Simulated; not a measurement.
A set of 12 reactions (silylene extrusion), with CCSD(T)/CBS values in kJ/mol:

```csv
reaction,ΔE
`O[SiH2]O` → `OO` + `[SiH2]`,779.9
`N[Si](N)(O)O` → `NO` + `N[Si]O`,560.9
`C[SiH2][GeH2][CH3]` → `[CH3][GeH3]` + `C[SiH]`,249.0
`C[SiH](O)F` → CH₄ + `O[Si]F`,140.7
`CB[SiH2]O` → `CBO` + `[SiH2]`,148.6
`F[Si@H](Cl)[C@H]1BO1` → `FC1BO1` + `[SiH]Cl`,408.6
`CC[SiH2][TeH]` → `[SiH2]` + `CC[TeH]`,328.2
`C[SiH](N)CN` → `CCN` + `N[SiH]`,187.3
`O[SiH2][SnH2][OH]` → `[OH][SnH2][OH]` + `[SiH2]`,302.5
`Cl[SiH](Cl)C[CH2][GeH3]` → `Cl[Si]Cl` + `C[CH2][GeH3]`,151.8
`CN(C)[SiH2]S` → `CNC` + `[SiH]S`,224.4
`N[SiH2]CF` → `CF` + `N[SiH]`,136.9
```

Computed with an electronic-structure code on PBE0-D4/def2-TZVP structures; ΔE is electronic, products minus reactants. CBS: MP2 limit from def2 TZ/QZ plus the TZ coupled-cluster correction, frozen cores. This one scheme is used for every species. Functionals use def2-TZVPP. Elements past krypton have def2 core potentials. For Ge, Sn, Te outer-core shells are correlated without core-valence functions, which leaves a few kJ/mol of doubt a bond. Scalar relativity is left out up to krypton. Each species was taken in one conformer, which may not be the lowest.

(1) Give the mean, mean absolute and largest difference (level minus CCSD(T)/CBS, kJ/mol) for: PBE-D4, PBE0-D4, ωB97X-V, B2PLYP, PBE, r2SCAN, PBE0, HF/def2-TZVPP, MP2/def2-TZVPP, SCS-MP2/def2-TZVPP, CCSD/def2-TZVPP, CCSD(T)/def2-TZVPP, SCS-MP2/def2-QZVPP, HF/CBS(def2). (An estimate is asked.)

The largest T1 diagnostic in the set is 0.016, for `[SiH]S` (customary mark 0.02).

CCSD(T)/CBS is a level of theory with its own doubt, and the functionals carry their triple-zeta basis error, so these figures describe this set and don't rank the functionals.

## Answers

(1) The program gave:
| level | mean | mean absolute | largest |
| --- | --- | --- | --- |
| PBE-D4 | -11.8 | 16.0 | -45.8 |
| PBE0-D4 | 4.4 | 10.3 | 19.6 |
| ωB97X-V | 4.9 | 8.6 | 11.1 |
| B2PLYP | -10.6 | 10.6 | -19.7 |
| PBE | -21.4 | 21.6 | -56.3 |
| r2SCAN | 10.1 | 10.1 | 21.9 |
| PBE0 | -4.1 | 9.8 | -22.2 |
| HF/def2-TZVPP | -12.3 | 15.3 | -26.8 |
| MP2/def2-TZVPP | 13.7 | 13.7 | 30.4 |
| SCS-MP2/def2-TZVPP | 0.3 | 2.9 | 8.6 |
| CCSD/def2-TZVPP | -9.2 | 9.2 | -14.2 |
| CCSD(T)/def2-TZVPP | -8.0 | 8.0 | -14.8 |
| SCS-MP2/def2-QZVPP | 5.6 | 5.6 | 19.1 |
| HF/CBS(def2) | -11.2 | 15.5 | -27.8 |

Wall times of runs on species here (3 to 15 atoms): PBE-D4/def2-TZVPP single point (32 runs), 0.3 to 5 s each on 2 to 4 threads, plus one NVIDIA H100 GPU for 2 of the runs; wB97X-V/def2-TZVPP single point (32 runs), 0.7 to 11 s each on 2 to 4 threads, plus one NVIDIA H100 GPU for 2 of the runs; MP2/def2-QZVPP single point (19 runs), 4.9 to 36 s each on 2 to 4 threads, plus one NVIDIA H100 GPU for 2 of the runs; PBE0-D4/def2-TZVP vibrational analysis (27 runs), 0.9 s to 2.7 min each on 2 to 4 threads, plus one NVIDIA H100 GPU for one of the runs. They ran on various AMD EPYC, Arm Neoverse and Intel Xeon processors (where recorded). Some hosts and some GPUs were shared, and the program was a development build.
